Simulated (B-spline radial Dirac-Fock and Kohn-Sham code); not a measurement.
## X-ray lines that fill the 2p3/2 vacancy in At⁺

System: At⁺, [Xe] 4f14 5d10 6s2 6p4.

Level of theory: one-electron (LDA, Dirac) transition rates at Dirac-Fock energies; a B-spline atomic structure program.

```
 line  multipole  energy (eV)  width (meV)  share (%)
   Lℓ         E1       9887.3          101       4.13
L3-M2         E2      10205.9         1.23     0.0501
L3-M3         E2      10791.0         1.11     0.0453
  Lα2         E1      11303.7          193       7.86
  Lα1         E1      11424.8         1700       69.2
  Lβ6         E1      13161.4         25.5       1.04
 Lβ15         E1      13675.8         36.6       1.49
  Lβ2         E1      13703.2          332       13.5
L3-N7         E2      14007.6         1.95     0.0794
  Lβ7         E1      14008.2         5.91      0.241
L3-O4         E1      14166.5         5.53      0.225
  Lβ5         E1      14170.4         49.8       2.03
L3-P1         E1      14191.6        0.999     0.0407
```

The listed lines hold 100.0 % of the radiative rate. The radiative width is 2.45 eV in the length form and 2.49 eV in the velocity form; the two differ because the transition energies are not eigenvalue differences of the potential that gave the orbitals.

Values without a named source are computed, but for edge energies of neutral atoms, which are taken from tables.
